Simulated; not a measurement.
`Fc1c(F)c(F)c(F)c(F)c1F` at its PBE0-D4/def2-TZVP geometry, where that method's forces vanish. The species carries charge 0 and has multiplicity 1.

| atom | x (Å) | y (Å) | z (Å) |
| --- | --- | --- | --- |
| F1 | 1.869 | -0.345 | 1.929 |
| C2 | 0.956 | -0.176 | 0.987 |
| C3 | 0.095 | 0.908 | 1.042 |
| F4 | 0.186 | 1.774 | 2.037 |
| C5 | -0.861 | 1.084 | 0.055 |
| F6 | -1.682 | 2.119 | 0.108 |
| C7 | -0.956 | 0.176 | -0.987 |
| F8 | -1.869 | 0.345 | -1.929 |
| C9 | -0.095 | -0.908 | -1.042 |
| F10 | -0.186 | -1.774 | -2.037 |
| C11 | 0.861 | -1.084 | -0.055 |
| F12 | 1.682 | -2.119 | -0.108 |

For each bond, give half the difference of the two atoms' forces along it (eV/Å; positive pushes the atoms apart) under PBE-D4, r2SCAN-D4, B3LYP-D4, ωB97M-V in def2-TZVPP. (Estimate.)

The program gave:
```csv
bond,length (Å),PBE-D4,r2SCAN-D4,B3LYP-D4,ωB97M-V
F1–C2,1.322,0.52,0.28,0.36,0.36
C2–C3,1.386,-0.11,-0.09,-0.15,-0.19
C2–C11,1.386,-0.10,-0.09,-0.14,-0.18
C3–F4,1.322,0.52,0.28,0.37,0.36
C3–C5,1.386,-0.10,-0.08,-0.14,-0.19
C5–F6,1.322,0.52,0.28,0.37,0.36
C5–C7,1.386,-0.11,-0.09,-0.15,-0.19
C7–F8,1.322,0.52,0.28,0.37,0.36
C7–C9,1.386,-0.10,-0.08,-0.14,-0.18
C9–F10,1.322,0.52,0.28,0.36,0.36
C9–C11,1.386,-0.11,-0.09,-0.15,-0.19
C11–F12,1.322,0.52,0.28,0.37,0.36
```

B3LYP here is the variant with VWN-RPA as its local correlation; programs differ in this.

Wall-clock times of runs on this molecule (12 atoms): PBE0-D4/def2-TZVPP single point, 2.3 s; B97M-V/def2-TZVPP single point, 3.4 s; wB97M-V/def2-TZVPP single point, 4.6 s; PBE0-D4/def2-TZVP vibrational analysis, 2.8 min. They ran on one NVIDIA H100 GPU, with 2 threads of AMD EPYC 7R13. The hosts and some GPUs were shared, so the times are rough. The program was a development build.
